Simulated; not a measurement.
Reaction (cleavage of the B–Si bond): `C[SiH2]BS` + PH₃ → `PBS` + `C[SiH3]`

Program: an electronic-structure code. Geometries: PBE0-D4/def2-TZVP. ΔE: electronic, gas phase. CCSD(T)/CBS is the MP2 limit (def2-TZVPP, def2-QZVPP) plus CCSD(T) − MP2 in def2-TZVPP, frozen cores. This one scheme is used for every species. Functionals use def2-TZVPP. HSE06 is defined as in plane-wave codes. One conformer a species, not always the lowest.

```json
{"level": "HSE06", "ΔE (kcal/mol)": "-7.8"}
{"level": "MP2/def2-SVP", "ΔE (kcal/mol)": "-8.9"}
```

Problem. What does CCSD(T)/CBS give? (An estimate is asked.)

Solution. Computed: -7.5 kcal/mol. The listed levels differ from it by -0.3, -1.4 kcal/mol.

Largest T1 diagnostic among the species: 0.016.

Leaving LDA and LC-ωPBE aside and taking each functional with its dispersion term where it has one, the values, not all of them listed here, spread over 0.9 kcal/mol, from r2SCAN-D4 to PBE-D4.

CCSD(T)/CBS has its own doubt, a few kJ/mol and more with outer-core shells, so smaller differences from it don't rank the levels.

Wall-clock times of runs on species here: PBE0-D4/def2-TZVP vibrational analysis (4 runs), 8.5 s to 2.3 min each. They ran on 2 to 4 threads of various AMD EPYC, Arm Neoverse and Intel Xeon processors (where recorded). Some shared hosts; development build.
